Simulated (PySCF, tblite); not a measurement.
Isomers of C6H11ClSi. Method: GFN2-xTB as coded in tblite; computed harmonic values from a numerical Hessian at the method's own geometry, unscaled. Against measured fundamentals such values can be off by several per cent, at times by over 20. Modes of hydrogen on silicon can be 10 to 20 % off. One conformer each.

Electronic energies: PBE0/pcSseg-1 single points on the GFN2-xTB geometries (PySCF, gas phase).

| SMILES | electronic energy, lowest = 0 (kJ/mol) |
| --- | --- |
| C=C(C)[Si@H](Cl)/C=C\C | 70.7 |
| C=C1C[C@@H](C)C[Si@@H]1Cl | 0.0 |
| C=C=C(C)[Si@@H](Cl)CC | 96.1 |

**Question.** How do GFN2-xTB zero-point energies change the relative energies?

**Answer.** 
| SMILES | ZPE (kJ/mol) | of it from modes above 1550 cm⁻¹ | electronic (kJ/mol) | with ZPE, lowest = 0 (kJ/mol) | lowest mode (cm⁻¹) | rings |
| --- | --- | --- | --- | --- | --- | --- |
| C=C1C[C@@H](C)C[Si@@H]1Cl | 401.0 | 203.6 | 0.0 | 0.0 | 52 | 1 |
| C=C(C)[Si@H](Cl)/C=C\C | 390.1 | 214.8 | 70.7 | 59.8 | 30 | 0 |
| C=C=C(C)[Si@@H](Cl)CC | 389.3 | 206.5 | 96.1 | 84.4 | 21 | 0 |

The zero-point energies span 11.7 kJ/mol, from `C=C=C(C)[Si@@H](Cl)CC` to `C=C1C[C@@H](C)C[Si@@H]1Cl`. The order is unchanged.

**Question.** And how do the electronic energies of GFN2-xTB itself compare?

**Answer.** `C=C1C[C@@H](C)C[Si@@H]1Cl` 0.0; `C=C(C)[Si@H](Cl)/C=C\C` 109.2; `C=C=C(C)[Si@@H](Cl)CC` 125.6 kJ/mol, lowest = 0. Against the energies above, taken from the same isomer `C=C1C[C@@H](C)C[Si@@H]1Cl`, the largest difference is 38.5 kJ/mol.

Wall-clock times with 19 atoms in the input: PBE0/pcSseg-1 NMR shielding in PySCF (3 runs), 61 to 98 s each. They ran on one thread of various AMD EPYC, Arm Neoverse and Intel Xeon processors. Each time covers all that its run computed. The hosts were shared with other jobs.
